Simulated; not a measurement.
Results of a calculation; reference values are marked as such.
Species: Ba2+. Configuration: [Xe].

Code: a radial shooting solver on a logarithmic mesh with Libxc functionals. Model: scalar-relativistic Kohn-Sham, PBEsol, spin-polarised, spherical densities, point nucleus.

Energy parts (eV):
| part | energy |
|---|---|
| total | -221277.57 |
| kinetic | 233587.83 |
| electron-nucleus | -534851.00 |
| Hartree | 85263.62 |
| exchange-correlation | -5278.01 |

Orbitals (lengths in bohr, moments of r in powers of bohr; <r^-3> diverges for s and p1/2; r(90%) holds 90 % of the orbital's charge):
orbital  occ.  eigenvalue (eV)  r(90%)  <r^-3>      <r^4>      <r^2>
1s          2        -37255.36  0.0461       -  2.076e-06  0.0008889
2s          2        -5899.454   0.170       -  0.0003470    0.01422
2p          6        -5292.125   0.157    7022  0.0002526    0.01130
3s          2        -1254.964   0.429       -    0.01441    0.09750
3p          6        -1060.292   0.435    1381    0.01507    0.09754
3d         10        -777.3968   0.418   189.8    0.01274    0.08393
4s          2        -256.0886   0.969       -     0.3835     0.5127
4p          6        -193.2759    1.04   289.3     0.5100     0.5826
4d         10        -102.0934    1.21   31.95     0.9133     0.7446
5s          2         -46.0289    2.34       -      13.10      2.986
5p          6         -30.9258    2.75   40.07      24.82      4.045

The highest occupied level is 5p at -30.926 eV. For comparison, the ionisation energy in NIST's Atomic Spectra Database is 35.844 eV (measured). In exact Kohn-Sham theory the highest level is minus the ionisation energy, but local and semilocal functionals leave it too shallow, through self-interaction and a potential that decays too fast; potentials with the right tail come closer.

Timing: the calculation behind this took 0.23 s (wall time) on one thread (processor not recorded).
